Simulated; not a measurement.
Ideal-gas functions of FH3SSiSn (`F[SiH]1[S][SnH2]1`) at 500 K and 1 bar, from a frequency run at PBE0-D4/def2-TZVP.

Molar mass 200.89 g/mol, point group C1 (symmetry number 1), electronic degeneracy 1, moments of inertia 130.844, 333.569, 426.908 u Å². Harmonic wavenumbers (cm⁻¹, unscaled): 142, 222, 234, 319, 369, 444, 461, 579, 659, 712, 820, 905, 1942, 1952, 2254.

Use S(trans) = R[1.5 ln M + 2.5 ln T − 1.1517]; rotational temperatures θ = 24.2544 K / I; S(rot) = R[ln(√π/σ · √(T³/θAθBθC)) + 1.5]; for each mode x = 1.438777 ν̃/T, S = R[x/(eˣ − 1) − ln(1 − e⁻ˣ)] and H = RT x/(eˣ − 1); 1 cm⁻¹ = 0.0119627 kJ/mol; R = 8.31446 J/(mol·K).

Question: By hand: the entropy, in J/(mol·K).

Answer: Translation 185.7. Rotation: θ = 0.1854, 0.0727, 0.0568 K, giving 124.6. Vibration, mode by mode: 15.81, 12.18, 11.76, 9.31, 8.20, 6.82, 6.55, 4.97, 4.14, 3.67, 2.87, 2.37, 0.21, 0.20, 0.10, in all 89.1. Electronic 0.0. Sum 399.4 J/(mol·K).

Question: By hand: H − E and G − E in kJ/mol, counted from the electronic energy.

Answer: Zero-point energy ½ × 12014 × 0.0119627 = 71.9; thermal vibration 24.5; translation, rotation and pV give 4 RT = 16.6. H − E = 113.0 kJ/mol, and G − E = 113.0 − 500 × 399.4/1000 = -86.7 kJ/mol.

Vibration gives 22 % of the entropy, 15.8 J/(mol·K) of it from the mode under 150 cm⁻¹: soft modes count most, and the harmonic formula is weakest for them. The sum counts one conformer and one mirror image; others add a mixing term.

Wall times of runs on this molecule (7 atoms): PBE0-D4/def2-TZVP relaxation, 37 s; PBE0-D4/def2-TZVP vibrational analysis, 2.4 min. They ran on 2 threads of Intel Xeon 6975P-C. The hosts were shared with other jobs. The program was a development build.
